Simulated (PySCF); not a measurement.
**Si 2p3/2 core levels and what the atom is bonded to**

Gas-phase molecules, one conformer each, relaxed by PBE0-D3(BJ)/def2-SVP with no frequency check. Core levels by delta-SCF with SCAN, pcX-2 on the ionised atom and pcseg-1 elsewhere, spin-free X2C (2p3/2 is the spin-free 2p value less a third of a first-order spin-orbit splitting); energies from the vacuum level.

| structure (SMILES) | Si bonded to | mean electronegativity of these (Pauling) | Si 2p3/2 (eV) |
| --- | --- | --- | --- |
| [SiH3][Si]([SiH3])([SiH3])[GeH3] | 1 Ge + 3 Si | 1.93 | 105.70 |
| C[SiH](C)[GeH3] | 2 C + 1 Ge + 1 H | 2.33 | 106.12 |
| C[Si](C)(C)[GeH3] | 3 C + 1 Ge | 2.42 | 105.89 |
| O[SiH]([SiH3])P[SiH3] | 1 O + 1 P + 1 Si + 1 H | 2.43 | ? |
| C[Si](C)(C)P | 3 C + 1 P | 2.46 | 105.98 |
| C[Si](Cl)(Cl)B[SiH3] | 1 B + 1 C + 2 Cl | 2.73 | 107.96 |
| O[Si]([SiH3])(Cl)Cl | 2 Cl + 1 O + 1 Si | 2.92 | 108.80 |
| O[Si]1(O)S[Si](O)(O)S1 | 2 O + 2 S | 3.01 | 108.61 |
| ClB(Cl)S[Si](Cl)(Cl)Cl | 3 Cl + 1 S | 3.02 | 109.95 |

**Question.** Fit a straight line to the complete rows and predict the core level of Si in O[SiH]([SiH3])P[SiH3], bonded to 1 O + 1 P + 1 Si + 1 H.

**Answer.** E = 97.234 + 3.897·χ (8 points, rms 0.64 eV, correlation 0.909). At 2.43 this gives 106.70 eV; the calculation itself gave 106.99 eV, so the fit is off by 0.29. One far point carries much of this line.

For scale, for O[SiH]([SiH3])P[SiH3]: hardware: 1 thread of Arm Neoverse V1 (aarch64), shared host; wall time 46 s, peak memory 0.66 GiB, launched as `OMP_NUM_THREADS=1 python cluster_run.py task.json out`.
